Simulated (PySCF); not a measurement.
Ga(Cl)(OH)2(SH2) (ClGaH₄O₂S), SMILES S.[OH][Ga]([OH])[Cl] (of its parts, which are bonded in the computed structure), neutral, multiplicity 1. Atoms are numbered in the order given.

```xyz
9

Ga     0.3890    -0.2308     0.0000
Cl    -1.0133    -1.8950     0.0000
O      1.2164     0.2126     1.5352
H      1.0785    -0.4337     2.2392
O      1.2164     0.2126    -1.5352
H      1.0785    -0.4337    -2.2392
S     -1.0066     2.0006     0.0000
H     -0.1738     2.4133    -0.9860
H     -0.1738     2.4133     0.9860
```

Geometry optimised at B3LYP-D3(BJ)/def2-SVP. The structure was generated by enumeration; whether it is a known compound was not checked. Other conformers were not sampled.

Two levels are set side by side: PBE/pcSseg-1 (PySCF) and B3LYP/pcSseg-1 (PySCF). GIAO shifts against H2O (¹⁷O), H2S (³³S), HCl (³⁵Cl), TMS (¹H) at the same level; non-relativistic, no solvent, atoms listed together averaged. Without spin–orbit terms, shifts of atoms bonded to Cl or Br come out too high at both levels. Differences are taken from unrounded values.

```
quantity                B3LYP
----------------------  -----
δ(³⁵Cl) of Cl2 (ppm)      0.5
δ(¹⁷O) of O3, O5 (ppm)   71.7
δ(¹H) of H4, H6 (ppm)    1.91
δ(³³S) of S7 (ppm)       74.3
δ(¹H) of H8, H9 (ppm)    3.37
```

### Question
What does PBE give, and how far is it from B3LYP? (Estimate from the structure and the level; the computed values follow.)

### Answer

```csv
quantity,PBE,PBE minus B3LYP
δ(³⁵Cl) of Cl2 (ppm),31.9,31.4
"δ(¹⁷O) of O3, O5 (ppm)",86.9,15.3
"δ(¹H) of H4, H6 (ppm)",2.10,0.19
δ(³³S) of S7 (ppm),82.8,8.5
"δ(¹H) of H8, H9 (ppm)",3.39,0.02
```

Rough cost on one machine, each run with all the roots and properties that it gave: B3LYP against PBE within a factor of 2.
